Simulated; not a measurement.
Question: Isoelectronic series with 13 electrons, all held in the configuration [Ne] 3s2 3p1, which need not be the ground one along the series. Calculated with a radial shooting solver on a logarithmic mesh with Libxc functionals: scalar-relativistic Kohn-Sham, BLYP, spin-polarised, spherical densities, finite nucleus; open shells are filled with parallel spins first (spin-orbit coupling, left out, can overturn this in heavy ions); Fermi nuclear charge, rms radius of each element as measured or else 0.836 A^(1/3) + 0.57 fm. Total energies (hartree) and orbital eigenvalues (eV) (* marks an orbital that is empty in some or all of the ions):

| ion | E (hartree) | 3p down* | 3p up | 3s down |
|---|---|---|---|---|
| At72+ | -16147.1213 | -8903.950 | -8922.877 | -9646.255 |
| Rn73+ | -16584.6323 | -9154.386 | -9173.586 | -9933.778 |
| Fr74+ | -17030.3705 | -9408.736 | -9428.212 | -10227.23 |
| Ra75+ | -17484.0746 | -9667.034 | -9686.787 | -10526.52 |
| Ac76+ | -17946.2013 | -9929.300 | -9949.331 | -10831.95 |
| Th77+ | -18416.0951 | -10195.57 | -10215.89 | -11143.21 |
| U79+ | -19381.9789 | -10740.23 | -10761.10 | -11784.88 |
| Np80+ | -19878.7647 | -11018.65 | -11039.81 | -12115.82 |
| Pu81+ | -20383.2783 | -11301.21 | -11322.66 | -12452.77 |
| Am82+ | -20897.6704 | -11587.90 | -11609.63 | -12796.94 |
| Cm83+ | -21422.0953 | -11878.74 | -11900.77 | -13148.46 |
| Bk84+ | -21955.6233 | -12173.80 | -12196.13 | -13506.90 |

Estimate the row of Pa78+.

Answer: E (hartree) -18895.2031; 3p down* -10465.86; 3p up -10486.46; 3s down -11461.10.

Cost: 13 timed runs behind this took 0.13 to 0.15 s of wall time each (median 0.14 s), on one thread (processor not recorded).
